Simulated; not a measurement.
System: AlOH, charge 0, singlet. AlOH (SMILES [OH][Al]).
wB97X-D3(BJ)/def2-SVP geometry:
```xyz
3

O      0.0000     0.0000    -0.9517
Al     0.0000     0.0000     0.7321
H      0.0000     0.0000    -1.9046
```

Hartree-Fock and MP2 correlation energies in hartree. Radicals and triplets start from unrestricted determinants; spin-orbit coupling is neglected. Cores are frozen in correlated methods. No relativity.

```json
[
 {"basis": "cc-pV(T+d)Z", "X": "3", "E(HF)": "-317.44785", "E(corr, MP2)": "-0.30299"},
 {"basis": "cc-pV(Q+d)Z", "X": "4", "E(HF)": "-317.45714", "E(corr, MP2)": "-0.32681"},
 {"basis": "cc-pV(5+d)Z", "X": "5", "E(HF)": "-317.45914", "E(corr, MP2)": "withheld"}
]
```

Question: Fit E(corr) = E∞ + A/X³ to X = 3 and 4, predict X = 5, and compare with the run.

Answer: A = (-0.30299 - (-0.32681))/(1/27 - 1/64) = 1.1125; E∞ = -0.32681 - A/64 = -0.34419; at X = 5, E∞ + A/125 = -0.33529. The run gave -0.33684, 1.55 mEh below the prediction. The same form on X = 4 and 5 gives E∞ = -0.34736, 3.17 mEh below the first estimate.
